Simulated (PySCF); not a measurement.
**Computed structure and properties of Ra(amd)2**

System: Ra(amd)2 (singlet); start: template (D2d). Method: PySCF 2.14.0, RKS BP86, Ra CRENBL with ECP78, N def2-SVP, C def2-SVP, H def2-SVP; non-relativistic Hamiltonian with scalar-relativistic core potentials where named; density fitting; no spin-orbit coupling.

Input of the relaxation:

```python
mol = gto.M(atom='''
Ra    -0.00000     0.00000     0.00000
N      0.80260     0.80260     2.65780
N     -0.80260    -0.80260     2.65780
C      0.00000    -0.00000     3.33780
H      0.00000    -0.00000     4.43780
H      1.42840     1.42840     3.15780
H     -1.42840    -1.42840     3.15780
N      0.80260    -0.80260    -2.65780
N     -0.80260     0.80260    -2.65780
C     -0.00000     0.00000    -3.33780
H     -0.00000     0.00000    -4.43780
H      1.42840    -1.42840    -3.15780
H     -1.42840     1.42840    -3.15780''',
    basis={'Ra': 'CRENBL', 'N': 'def2-SVP', 'C': 'def2-SVP', 'H': 'def2-SVP'},
    ecp={'Ra': 'CRENBL'},
    charge=0, spin=0)
mf = dft.RKS(mol, xc='B88,P86')
mf.grids.atom_grid = (50, 194)
mf = mf.density_fit()  # fitting sets: Ra AutoAux, N def2-universal-JKFIT, C def2-universal-JKFIT, H def2-universal-JKFIT
mf.conv_tol = 1e-08; mf.max_cycle = 55
mf.kernel(dm0)  # dm0: converged density of the start geometry
# quasi-Newton relaxation in Cartesian coordinates to a largest gradient under 0.00045 Eh/bohr, steps kept in the point group
```

Run from Python with OMP_NUM_THREADS=4; the lines above give its settings. Where DIIS fails, smearing, a level shift and second-order steps follow.
It took 40 s on 4 threads of Arm Neoverse V1, with other jobs on the host, from the converged density of the start.

Course of the relaxation:

```tsv
step	energy above end (eV)	largest force component within the symmetry (eV/Å)
0	0.4733	1.321
1	0.2383	0.537
2	0.0684	0.418
3	0.0233	0.275
4	0.0036	0.082
5	0.0016	0.045
6	0.0002	0.032
7	0.0000	0.010
8	0.0000	0.001
```

Relaxed geometry (D2d):

```xyz
13

Ra    0.0000    0.0000    0.0000
N     0.8310    0.8310    2.4995
N    -0.8310   -0.8310    2.4995
C     0.0000    0.0000    3.1427
H     0.0000    0.0000    4.2663
H     1.3809    1.3809    3.1682
H    -1.3809   -1.3809    3.1682
N     0.8310   -0.8310   -2.4995
N    -0.8310    0.8310   -2.4995
C     0.0000    0.0000   -3.1427
H     0.0000    0.0000   -4.2663
H     1.3809   -1.3809   -3.1682
H    -1.3809    1.3809   -3.1682
```

```csv
contact,Å
Ra1–N2 (amd),2.762
Ra1–N8 (amd),2.762
```

On the finer grid (75, 302):

* HOMO: -4.31 eV
* LUMO: -1.07 eV
* Dipole about the centre of mass: 0.00 D
* Set of Mulliken populations of Ra1 outside the core potential: s 2.22, p 6.20, d 0.56
* D3(BJ) dispersion energy (not in the energies): -0.488 eV

| atom | Mulliken (e) | Löwdin (e) | spin (e) |
| --- | --- | --- | --- |
| Ra1 | 1.02 | 0.83 | 0.00 |
| N2 | -0.38 | -0.29 | 0.00 |
| N3 | -0.38 | -0.29 | 0.00 |
| C4 | 0.02 | 0.03 | 0.00 |
| H5 | 0.01 | 0.00 | 0.00 |
| H6 | 0.11 | 0.06 | 0.00 |
| H7 | 0.11 | 0.06 | 0.00 |
| N8 | -0.38 | -0.29 | 0.00 |
| N9 | -0.38 | -0.29 | 0.00 |
| C10 | 0.02 | 0.03 | 0.00 |
| H11 | 0.01 | 0.00 | 0.00 |
| H12 | 0.11 | 0.06 | 0.00 |
| H13 | 0.11 | 0.06 | 0.00 |

On the grid (50, 194), as all that follows. Harmonic modes: a minimum within the noise of the softest modes; lowest -16 cm⁻¹ (negative: unstable), highest 3474 cm⁻¹, zero-point energy 2.478 eV.

Taking off one amd (charge -1, singlet; the rest: singlet) in vacuum, both parts rigid, costs 7.50 eV; the small basis without counterpoise inflates it. Most of it is the attraction of opposite charges; other ways to part are cheaper, and one spin state was tried for the rest.

Rigid scan of amd along the line from its metal:

| distance to the donors' midpoint (Å) | energy (eV) |
| --- | --- |
| 2.20 | 0.460 |
| 2.30 | 0.184 |
| 2.40 | 0.042 |
| 2.50 | 0.000 |
| 2.60 | 0.032 |
| 2.70 | 0.120 |
| 2.90 | 0.395 |
| 3.20 | 0.918 |
| 3.60 | 1.618 |
| 4.10 | 2.370 |

One start shape was tried, so this needn't be the lowest isomer.
